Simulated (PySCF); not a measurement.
Al(Me)2(OH)(OH2) (C2H9AlO2), SMILES O.[CH3][Al]([CH3])[OH] (of its parts, which are bonded in the computed structure), neutral, multiplicity 1. Atoms are numbered in the order given.

```xyz
14

Al     0.1983    -0.0969    -0.1350
C      1.2253     1.5469    -0.4709
H      1.9560     1.3970    -1.2860
H      1.8091     1.8738     0.4086
H      0.5847     2.3923    -0.7800
C      1.0371    -1.7200     0.5840
H      1.7036    -1.4932     1.4348
H      1.6602    -2.2278    -0.1744
H      0.2941    -2.4567     0.9358
O     -1.2537    -0.3032    -1.1369
H     -1.4556    -1.0627    -1.6895
O     -1.1999     0.5542     1.1891
H     -1.8678     0.3542     0.4843
H     -1.2077     1.5137     1.3246
```
Charge 0, spin multiplicity 1.

Geometry: B3LYP-D3(BJ)/def2-SVP. The structure was generated by enumeration; whether it is a known compound was not checked. Other conformers were not sampled.

Method: TDA-B3LYP/def2-SVPD in PySCF.

Vertical excitations. 

```tsv
state	energy (eV)	λ (nm)	f	main pairs
S1	5.48	226	0.044	HOMO→LUMO 99 %
S2	6.33	196	0.035	HOMO→LUMO+1 97 %
S3	6.66	186	0.079	HOMO−1→LUMO 95 %
S4	6.85	181	0.028	HOMO→LUMO+2 56 %, HOMO−2→LUMO 41 %
S5	6.99	177	0.027	HOMO−2→LUMO 56 %, HOMO→LUMO+2 42 %
S6	7.30	170	0.003	HOMO→LUMO+3 92 %
S7	7.54	164	0.040	HOMO−1→LUMO+1 88 %
S8	7.73	160	0.008	HOMO−2→LUMO+1 63 %, HOMO→LUMO+4 23 %
S9	7.79	159	0.006	HOMO→LUMO+4 60 %, HOMO−2→LUMO+1 25 %
S10	7.87	158	0.006	HOMO−3→LUMO 74 %
T1	5.33	233	0	HOMO→LUMO 98 %
T2	6.17	201	0	HOMO→LUMO+1 92 %
T3	6.48	191	0	HOMO−1→LUMO 91 %
T4	6.64	187	0	HOMO−2→LUMO 50 %, HOMO→LUMO+2 42 %
```
Triplets are in the Tamm–Dancoff approximation.
